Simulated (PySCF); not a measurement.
A calculated (BLYP, PySCF 2.14, cc-pVDZ-X2C, the spin-free X2C one-electron Hamiltonian (Gaussian nucleus)) atom or ion has these occupied shells.

| shell | electrons | orbital energy (eV) | rms radius, mean of both spins (bohr) |
| --- | --- | --- | --- |
| 1s α | 1 | -141706.0 | 0.0134 |
| 1s β | 1 | -141706.0 | 0.0134 |
| 2s α | 1 | -27382.4 | 0.0543 |
| 2s β | 1 | -27382.4 | 0.0543 |
| 2p α | 3 | -22286.0 | 0.0524 |
| 2p β | 3 | -22285.9 | 0.0524 |
| 3s α | 1 | -7109.8 | 0.139 |
| 3s β | 1 | -7109.3 | 0.139 |
| 3p α | 3 | -5714.7 | 0.146 |
| 3p β | 3 | -5714.3 | 0.146 |
| 3d α | 5 | -4548.1 | 0.135 |
| 3d β | 5 | -4547.7 | 0.135 |
| 4s α | 1 | -1909.7 | 0.297 |
| 4s β | 1 | -1909.4 | 0.297 |
| 4p α | 3 | -1452.1 | 0.323 |
| 4p β | 3 | -1451.8 | 0.323 |
| 4d α | 5 | -1013.4 | 0.338 |
| 4d β | 5 | -1013.1 | 0.338 |
| 4f α | 7 | -585.18 | 0.328 |
| 4f β | 7 | -584.74 | 0.328 |
| 5s α | 1 | -453.66 | 0.601 |
| 5s β | 1 | -452.27 | 0.601 |
| 5p α | 3 | -305.68 | 0.678 |
| 5p β | 3 | -303.95 | 0.678 |
| 5d α | 5 | -156.58 | 0.792 |
| 5d β | 5 | -154.60 | 0.792 |
| 6s α | 1 | -78.422 | 1.32 |
| 6s β | 1 | -76.668 | 1.32 |
| 6p α | 3 | -43.440 | 1.66 |
| 6p β | 3 | -42.027 | 1.66 |
| 5f α | 7 | -24.629 | 1.18 |
| 5f β | 4 | -23.121 | 1.18 |
| 6d α | 1 | -15.161 | 2.73 |

Question: Name the element and its charge.

Answer: Fm²⁺ (fermium, charge +2), in [Rn] 5f11 6d1, one real determinant (an excited configuration).
